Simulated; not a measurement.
**Molecular dynamics of FH$_{5}$O$_{3}$W**

Input file:

```yaml
crystal:
  periodic: [false, false, false]
  atoms:
    - { symbol: W, position_ang: [0.161566, 0.336861, -0.375676] }
    - { symbol: H, position_ang: [-0.404254, 0.047233, 1.209819] }
    - { symbol: O, position_ang: [1.973051, 0.32991, 0.061615] }
    - { symbol: H, position_ang: [2.575519, -0.422256, 0.06138] }
    - { symbol: O, position_ang: [-0.173792, 2.117219, 0.187029] }
    - { symbol: H, position_ang: [-0.52411, 2.412875, 1.033592] }
    - { symbol: F, position_ang: [-1.667658, -0.094781, -0.712915] }
    - { symbol: H, position_ang: [0.245976, -1.291349, 0.098443] }
    - { symbol: O, position_ang: [0.351138, -0.245867, -2.189426] }
    - { symbol: H, position_ang: [-0.276836, -0.852246, -2.600661] }
basis:
  gaussian: { orbitals: def2-mTZVP }
hamiltonian:
  xc: pbe0
md:
  timestep: 0.5
  n_steps: 150
  ensemble: nvt_langevin
  temperature: 1500.0
  initial_velocities: maxwell_boltzmann
  seed: 712891
  friction: 0.005
```

Command:

```bash
$ dft run input.yaml --threads 4 --pin off --max-ram 5120MiB --backend cpu --events-out ev --progress --plain --runs-dir out
```

It starts from a relaxed structure.

Output, in part (one step line in 2, the closing report, with atoms numbered from 0):

```
md step     0: t =     0.00 fs  T =  1350.0 K  F+E_penalty+E_count = -10761.58926846 eV  E_kin = 1.745010 eV  (32 SCF iters)
md step     2: t =     1.00 fs  T =  1236.5 K  F+E_penalty+E_count = -10761.43746693 eV  E_kin = 1.598319 eV  (36 SCF iters)
md step     4: t =     2.00 fs  T =  1114.0 K  F+E_penalty+E_count = -10761.24709561 eV  E_kin = 1.440019 eV  (34 SCF iters)
md step     6: t =     3.00 fs  T =  1132.9 K  F+E_penalty+E_count = -10761.29029792 eV  E_kin = 1.464434 eV  (35 SCF iters)
md step     8: t =     4.00 fs  T =  1093.2 K  F+E_penalty+E_count = -10761.25708353 eV  E_kin = 1.413023 eV  (35 SCF iters)
md step    10: t =     5.00 fs  T =   938.8 K  F+E_penalty+E_count = -10761.09112202 eV  E_kin = 1.213508 eV  (35 SCF iters)
md step    12: t =     6.00 fs  T =   840.5 K  F+E_penalty+E_count = -10760.96339994 eV  E_kin = 1.086452 eV  (34 SCF iters)
md step    14: t =     7.00 fs  T =   822.4 K  F+E_penalty+E_count = -10760.96610239 eV  E_kin = 1.062993 eV  (34 SCF iters)
md step    16: t =     8.00 fs  T =   864.3 K  F+E_penalty+E_count = -10761.06272436 eV  E_kin = 1.117223 eV  (35 SCF iters)
md step    18: t =     9.00 fs  T =   856.9 K  F+E_penalty+E_count = -10761.09052461 eV  E_kin = 1.107629 eV  (32 SCF iters)
md step    20: t =    10.00 fs  T =   705.5 K  F+E_penalty+E_count = -10760.94401901 eV  E_kin = 0.911927 eV  (36 SCF iters)
md step    22: t =    11.00 fs  T =   617.0 K  F+E_penalty+E_count = -10760.83325336 eV  E_kin = 0.797519 eV  (33 SCF iters)
md step    24: t =    12.00 fs  T =   691.0 K  F+E_penalty+E_count = -10760.96036852 eV  E_kin = 0.893123 eV  (35 SCF iters)
md step    26: t =    13.00 fs  T =   721.3 K  F+E_penalty+E_count = -10761.00955707 eV  E_kin = 0.932327 eV  (36 SCF iters)
md step    28: t =    14.00 fs  T =   550.8 K  F+E_penalty+E_count = -10760.88978708 eV  E_kin = 0.712001 eV  (35 SCF iters)
md step    30: t =    15.00 fs  T =   491.5 K  F+E_penalty+E_count = -10760.82493449 eV  E_kin = 0.635327 eV  (34 SCF iters)
md step    32: t =    16.00 fs  T =   523.6 K  F+E_penalty+E_count = -10760.92517886 eV  E_kin = 0.676775 eV  (34 SCF iters)
md step    34: t =    17.00 fs  T =   681.0 K  F+E_penalty+E_count = -10761.11026346 eV  E_kin = 0.880255 eV  (36 SCF iters)
md step    36: t =    18.00 fs  T =   638.4 K  F+E_penalty+E_count = -10761.17861741 eV  E_kin = 0.825214 eV  (35 SCF iters)
md step    38: t =    19.00 fs  T =   494.9 K  F+E_penalty+E_count = -10761.00067717 eV  E_kin = 0.639742 eV  (36 SCF iters)
md step    40: t =    20.00 fs  T =   436.8 K  F+E_penalty+E_count = -10760.92344807 eV  E_kin = 0.564625 eV  (36 SCF iters)
md step    42: t =    21.00 fs  T =   582.5 K  F+E_penalty+E_count = -10761.14435888 eV  E_kin = 0.752958 eV  (35 SCF iters)
md step    44: t =    22.00 fs  T =   618.7 K  F+E_penalty+E_count = -10761.19233706 eV  E_kin = 0.799764 eV  (35 SCF iters)
md step    46: t =    23.00 fs  T =   604.7 K  F+E_penalty+E_count = -10761.05224647 eV  E_kin = 0.781654 eV  (35 SCF iters)
md step    48: t =    24.00 fs  T =   506.9 K  F+E_penalty+E_count = -10760.94398154 eV  E_kin = 0.655282 eV  (34 SCF iters)
md step    50: t =    25.00 fs  T =   551.3 K  F+E_penalty+E_count = -10760.97916815 eV  E_kin = 0.712564 eV  (35 SCF iters)
md step    52: t =    26.00 fs  T =   703.8 K  F+E_penalty+E_count = -10761.10652574 eV  E_kin = 0.909766 eV  (35 SCF iters)
md step    54: t =    27.00 fs  T =   714.7 K  F+E_penalty+E_count = -10761.15435183 eV  E_kin = 0.923864 eV  (35 SCF iters)
md step    56: t =    28.00 fs  T =   572.5 K  F+E_penalty+E_count = -10760.94254744 eV  E_kin = 0.740052 eV  (32 SCF iters)
md step    58: t =    29.00 fs  T =   511.7 K  F+E_penalty+E_count = -10760.79514854 eV  E_kin = 0.661389 eV  (35 SCF iters)
md step    60: t =    30.00 fs  T =   641.3 K  F+E_penalty+E_count = -10760.94543968 eV  E_kin = 0.829005 eV  (35 SCF iters)
md step    62: t =    31.00 fs  T =   641.1 K  F+E_penalty+E_count = -10760.95074194 eV  E_kin = 0.828642 eV  (35 SCF iters)
md step    64: t =    32.00 fs  T =   526.9 K  F+E_penalty+E_count = -10760.74216991 eV  E_kin = 0.681123 eV  (35 SCF iters)
md step    66: t =    33.00 fs  T =   401.1 K  F+E_penalty+E_count = -10760.60737936 eV  E_kin = 0.518476 eV  (35 SCF iters)
md step    68: t =    34.00 fs  T =   419.7 K  F+E_penalty+E_count = -10760.68327704 eV  E_kin = 0.542524 eV  (34 SCF iters)
md step    70: t =    35.00 fs  T =   592.5 K  F+E_penalty+E_count = -10760.84715221 eV  E_kin = 0.765919 eV  (34 SCF iters)
md step    72: t =    36.00 fs  T =   545.0 K  F+E_penalty+E_count = -10760.85582505 eV  E_kin = 0.704494 eV  (35 SCF iters)
md step    74: t =    37.00 fs  T =   396.3 K  F+E_penalty+E_count = -10760.63552573 eV  E_kin = 0.512295 eV  (35 SCF iters)
md step    76: t =    38.00 fs  T =   486.3 K  F+E_penalty+E_count = -10760.66521747 eV  E_kin = 0.628617 eV  (34 SCF iters)
md step    78: t =    39.00 fs  T =   701.0 K  F+E_penalty+E_count = -10760.95671142 eV  E_kin = 0.906052 eV  (35 SCF iters)
md step    80: t =    40.00 fs  T =   842.2 K  F+E_penalty+E_count = -10760.99584779 eV  E_kin = 1.088633 eV  (33 SCF iters)
md step    82: t =    41.00 fs  T =   745.7 K  F+E_penalty+E_count = -10760.85789527 eV  E_kin = 0.963892 eV  (33 SCF iters)
md step    84: t =    42.00 fs  T =   702.5 K  F+E_penalty+E_count = -10760.81063054 eV  E_kin = 0.908000 eV  (35 SCF iters)
md step    86: t =    43.00 fs  T =   735.6 K  F+E_penalty+E_count = -10760.91439621 eV  E_kin = 0.950887 eV  (34 SCF iters)
md step    88: t =    44.00 fs  T =   913.8 K  F+E_penalty+E_count = -10761.10251938 eV  E_kin = 1.181233 eV  (35 SCF iters)
md step    90: t =    45.00 fs  T =   968.4 K  F+E_penalty+E_count = -10761.17086503 eV  E_kin = 1.251725 eV  (35 SCF iters)
md step    92: t =    46.00 fs  T =   839.5 K  F+E_penalty+E_count = -10760.92270372 eV  E_kin = 1.085137 eV  (35 SCF iters)
md step    94: t =    47.00 fs  T =   784.0 K  F+E_penalty+E_count = -10760.79321149 eV  E_kin = 1.013426 eV  (34 SCF iters)
md step    96: t =    48.00 fs  T =   995.7 K  F+E_penalty+E_count = -10760.99987042 eV  E_kin = 1.287080 eV  (35 SCF iters)
md step    98: t =    49.00 fs  T =   996.0 K  F+E_penalty+E_count = -10760.96194769 eV  E_kin = 1.287373 eV  (32 SCF iters)
md step   100: t =    50.00 fs  T =   812.3 K  F+E_penalty+E_count = -10760.73588963 eV  E_kin = 1.050011 eV  (34 SCF iters)
md step   102: t =    51.00 fs  T =   700.8 K  F+E_penalty+E_count = -10760.60589686 eV  E_kin = 0.905881 eV  (33 SCF iters)
md step   104: t =    52.00 fs  T =   719.2 K  F+E_penalty+E_count = -10760.65487849 eV  E_kin = 0.929664 eV  (34 SCF iters)
md step   106: t =    53.00 fs  T =   780.1 K  F+E_penalty+E_count = -10760.79400260 eV  E_kin = 1.008297 eV  (34 SCF iters)
md step   108: t =    54.00 fs  T =   824.0 K  F+E_penalty+E_count = -10760.82175512 eV  E_kin = 1.065113 eV  (35 SCF iters)
md step   110: t =    55.00 fs  T =   683.0 K  F+E_penalty+E_count = -10760.63543919 eV  E_kin = 0.882841 eV  (36 SCF iters)
md step   112: t =    56.00 fs  T =   707.2 K  F+E_penalty+E_count = -10760.59005116 eV  E_kin = 0.914116 eV  (32 SCF iters)
md step   114: t =    57.00 fs  T =   838.4 K  F+E_penalty+E_count = -10760.81373659 eV  E_kin = 1.083713 eV  (33 SCF iters)
md step   116: t =    58.00 fs  T =   863.7 K  F+E_penalty+E_count = -10760.85287494 eV  E_kin = 1.116380 eV  (36 SCF iters)
md step   118: t =    59.00 fs  T =   723.0 K  F+E_penalty+E_count = -10760.72847890 eV  E_kin = 0.934500 eV  (34 SCF iters)
md step   120: t =    60.00 fs  T =   678.2 K  F+E_penalty+E_count = -10760.67199942 eV  E_kin = 0.876676 eV  (35 SCF iters)
md step   122: t =    61.00 fs  T =   771.4 K  F+E_penalty+E_count = -10760.78647038 eV  E_kin = 0.997143 eV  (35 SCF iters)
md step   124: t =    62.00 fs  T =   890.5 K  F+E_penalty+E_count = -10760.99101528 eV  E_kin = 1.151038 eV  (34 SCF iters)
md step   126: t =    63.00 fs  T =   946.7 K  F+E_penalty+E_count = -10761.05673684 eV  E_kin = 1.223675 eV  (34 SCF iters)
md step   128: t =    64.00 fs  T =   794.5 K  F+E_penalty+E_count = -10760.87319970 eV  E_kin = 1.026973 eV  (34 SCF iters)
md step   130: t =    65.00 fs  T =   742.7 K  F+E_penalty+E_count = -10760.79871136 eV  E_kin = 0.959958 eV  (35 SCF iters)
md step   132: t =    66.00 fs  T =   904.0 K  F+E_penalty+E_count = -10760.94758207 eV  E_kin = 1.168488 eV  (34 SCF iters)
md step   134: t =    67.00 fs  T =   872.3 K  F+E_penalty+E_count = -10760.88611327 eV  E_kin = 1.127550 eV  (34 SCF iters)
md step   136: t =    68.00 fs  T =   820.0 K  F+E_penalty+E_count = -10760.69651455 eV  E_kin = 1.059962 eV  (34 SCF iters)
md step   138: t =    69.00 fs  T =   729.3 K  F+E_penalty+E_count = -10760.58257724 eV  E_kin = 0.942642 eV  (34 SCF iters)
md step   140: t =    70.00 fs  T =   767.2 K  F+E_penalty+E_count = -10760.66621765 eV  E_kin = 0.991716 eV  (35 SCF iters)
md step   142: t =    71.00 fs  T =   839.8 K  F+E_penalty+E_count = -10760.83946633 eV  E_kin = 1.085586 eV  (35 SCF iters)
md step   144: t =    72.00 fs  T =   856.5 K  F+E_penalty+E_count = -10760.85944410 eV  E_kin = 1.107115 eV  (35 SCF iters)
md step   146: t =    73.00 fs  T =   682.5 K  F+E_penalty+E_count = -10760.61172416 eV  E_kin = 0.882190 eV  (34 SCF iters)
md step   148: t =    74.00 fs  T =   648.7 K  F+E_penalty+E_count = -10760.56627458 eV  E_kin = 0.838463 eV  (35 SCF iters)
md step   150: t =    75.00 fs  T =   829.4 K  F+E_penalty+E_count = -10760.78735908 eV  E_kin = 1.072131 eV  (33 SCF iters)
Total energy: -10760.78739193 eV, -395.4516427299 hartree
Atom 0 at     0.261257     0.329865    -0.322321 Å, force     1.321068    -0.830082     0.065833 eV/Å
Atom 1 at    -0.753162     0.604280     1.168822 Å, force     0.434330    -0.112640    -1.131724 eV/Å
Atom 2 at     2.126723     0.629320     0.207162 Å, force    -0.529470    -0.997276    -1.774936 eV/Å
Atom 3 at     2.848953     0.402749    -0.448731 Å, force    -1.192361     0.364763     1.114552 eV/Å
Atom 4 at    -0.026024     2.208465    -0.505155 Å, force    -0.312200    -1.044421     0.388922 eV/Å
Atom 5 at    -0.329718     2.618176     0.307144 Å, force    -0.173359     0.452650     0.134654 eV/Å
Atom 6 at    -1.274152    -0.743415    -0.836201 Å, force     0.753745     0.757315     0.666276 eV/Å
Atom 7 at     0.434061    -0.887255     0.976369 Å, force    -0.331270     0.947384    -0.677110 eV/Å
Atom 8 at     0.726145    -0.128724    -2.157443 Å, force     0.953728     0.665307     2.130654 eV/Å
Atom 9 at     0.284211    -0.198686    -2.985132 Å, force    -0.924210    -0.203000    -0.917122 eV/Å
Dipole moment:     0.307381     0.260856    -0.226534 e Å
```

The run went to its last step. The mean temperature of the second half is 47 % below the set value. A run of 0.075 ps of so small a system gives no equilibrium averages.

The same pairs are bonded in the first frame and the last. Pairs count as bonded within 1.25 times the sum of covalent radii (0.12 Å more for H–H).

Last frame:

```xyz
10
Properties=species:S:1:pos:R:3
W 0.261 0.330 -0.322
H -0.753 0.604 1.169
O 2.127 0.629 0.207
H 2.849 0.403 -0.449
O -0.026 2.208 -0.505
H -0.330 2.618 0.307
F -1.274 -0.743 -0.836
H 0.434 -0.887 0.976
O 0.726 -0.129 -2.157
H 0.284 -0.199 -2.985
```

Run time: 4.8 min on 4 threads of Arm Neoverse V2 (shared host), peak memory 0.37 GiB.
